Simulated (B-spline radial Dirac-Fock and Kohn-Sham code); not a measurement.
Calculated with a radial atomic solver, using independent-particle rates on relativistic LDA orbitals of the hole state (multipoles up to L = 3, Coulomb Auger matrix elements, transition energies from Dirac-Fock). Free neutral atoms.

Task: Order these holes by fluorescence yield, smallest first.
A. Fl L2 (2p1/2)
B. La M4 (3d3/2)
C. Ce L3 (2p3/2)
D. Kr M4 (3d3/2)
E. Pa L2 (2p1/2)

Result: D (8.55e-05), B (0.000596), C (0.119), E (0.484), A (0.628).
